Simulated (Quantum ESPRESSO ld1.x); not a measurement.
Results of a calculation; reference values are marked as such.
All-electron atom: Fm4+ in [Hg] 5f10 6p5 6f1 (not the ground configuration). Code: ld1.x of Quantum ESPRESSO 7.5. Model: non-relativistic Kohn-Sham, exchange-only B88, spin-unpolarised, spherical densities, point nucleus; relativity is left out, which matters for an element this heavy.

X-ray form factor f0, the Fourier transform of the density (f0(0) = 96):

| sin(theta)/lambda (1/angstrom) | f0 (electrons) |
|---|---|
| 0.05 | 94.981 |
| 0.1 | 92.284 |
| 0.15 | 88.573 |
| 0.2 | 84.319 |
| 0.25 | 79.819 |
| 0.3 | 75.314 |
| 0.4 | 66.959 |
| 0.5 | 59.876 |
| 0.6 | 53.954 |
| 0.8 | 44.726 |
| 1 | 38.071 |
| 1.25 | 31.930 |
| 1.5 | 26.915 |
| 2 | 19.081 |

The run behind this took 0.66 s of wall time on one thread (processor not recorded).
